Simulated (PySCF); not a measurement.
C7H15OPSi.
Geometry (PBE0-D3(BJ)/def2-SVP, Å), atoms numbered from 1 in this order:
```xyz
25
C7H15OPSi angstrom
C     -3.5209   -0.4849    0.4789
C     -2.1599    0.1666    0.6701
P     -1.2927    0.5199   -0.9480
C     -0.5646   -1.1672   -1.3261
C      0.7246   -1.3294   -0.5224
C      1.2016    0.0587   -0.1745
O      2.4327    0.2751    0.3217
C      3.3932   -0.7497    0.3247
C      0.3284    1.0833   -0.3179
Si     0.7626    2.8379    0.1223
H     -4.0304   -0.6432    1.4422
H     -3.4370   -1.4688   -0.0106
H     -4.1760    0.1376   -0.1504
H     -2.2704    1.1462    1.1661
H     -1.5078   -0.4385    1.3232
H     -0.3438   -1.1815   -2.4048
H     -1.2952   -1.9680   -1.1379
H      1.4823   -1.8964   -1.0866
H      0.5610   -1.8941    0.4144
H      4.2880   -0.3347    0.8052
H      3.0607   -1.6289    0.9010
H      3.6594   -1.0676   -0.6976
H      1.9073    3.3545   -0.6919
H      1.1338    2.9738    1.5663
H     -0.4273    3.7078   -0.1316
```

Theory: PBE0-D3(BJ)/def2-SVP geometry optimisation, gas phase in PySCF.

Take the most abundant isotopes and a rigid rotor. The values belong to one conformer with, in the numbering `[CH3:1][CH2:2][P:3]1[CH2:4][CH2:5][C:6]([O:7][CH3:8])=[C:9]1[SiH3:10]`, C1–C2–P3–C4 -81°, C5–C6–O7–C8 11°, C2–P3–C4–C5 -81°, P3–C4–C5–C6 -22°, C4–C5–C6–O7 -168°, C2–P3–C9–C6 90°.

(1) What are A, B and C (MHz)?

(2) What kind of rotor is it?

(3) What does the inertial defect say?

(4) List the rotational levels J(Ka,Kc) to J = 2 (MHz).

(5) Which lines would a microwave search look for?

(6) Estimate the classical rotational partition function at 10 K, 25 K and 200 K.

Results:

(1) Ia = 396.73, Ib = 716.87, Ic = 966.49 u·Å²; 505379 MHz·u·Å²/I gives A = 1274, B = 705.0, C = 522.9 MHz.

(2) An asymmetric top. Ray's parameter κ = (2B − A − C)/(A − C) = -0.515; −1 is the prolate and +1 the oblate limit.

(3) Not planar: Δ = Ic − Ia − Ib = -147.10 u·Å². For a rigid frame Δ = −2 Σ m c², so Σ m c² = 73.55 u·Å² lies off the ab plane: 19.43 from hydrogen and 54.12 from heavier atoms. The atom farthest from that plane is 2.00 Å away.

(4) Above 0(0,0):
J = 1: 1(0,1) 1228, 1(1,1) 1797, 1(1,0) 1979
J = 2: 2(0,2) 3646, 2(1,2) 4070, 2(1,1) 4617, 2(2,1) 6323, 2(2,0) 6360

(5) The dipole components are |μa| = 1.33 D, |μb| = 3.83 D, |μc| = 1.09 D. The squared components, which scale the intensities, stand as 0.12 : 1.00 : 0.08 (a : b : c). Some lines, for components of 0.1 D or more:

```
type  branch         J(Ka,Kc)   MHz  lower level (cm⁻¹)
   a       Q  4(2,2) ← 4(2,3)   481               0.497
   b       Q  1(1,0) ← 1(0,1)   751               0.041
   a       Q  3(1,2) ← 3(1,3)  1088               0.249
   b       Q  3(1,2) ← 3(0,3)  1357               0.240
   c       Q  3(2,2) ← 3(1,2)  1460               0.285
   c       R  1(1,0) ← 0(0,0)  1979               0.000
   b       Q  3(3,1) ← 3(2,2)  3321               0.334
   a       R  3(1,3) ← 2(1,2)  3389               0.136
   b       Q  4(3,2) ← 4(2,3)  3412               0.497
   a       R  4(2,3) ← 3(2,2)  4882               0.334
   a       R  4(3,2) ← 3(3,1)  4974               0.445
   b       R  4(2,2) ← 3(1,3)  7910               0.249
   b       R  4(4,0) ← 3(3,1)  9539               0.445
```

(6) Point group C1, symmetry number σ = 1; q = (√π/σ)·√((kT/h)³/(ABC)), k/h = 20836.6 MHz/K: 7780 at 10 K, 30800 at 25 K, 696000 at 200 K.

Not checked by PBE0-D3(BJ)/def2-SVP frequencies. No vibrational averaging or centrifugal distortion is included, and the geometry carries the error of its method. A rigid rotor knows nothing of internal rotation, which can split or shift real lines.

Hardware: an Arm Neoverse V1 with one thread, shared host. Cost: 5.4 min wall, 0.93 GiB resident at most. These figures are those of the optimisation.
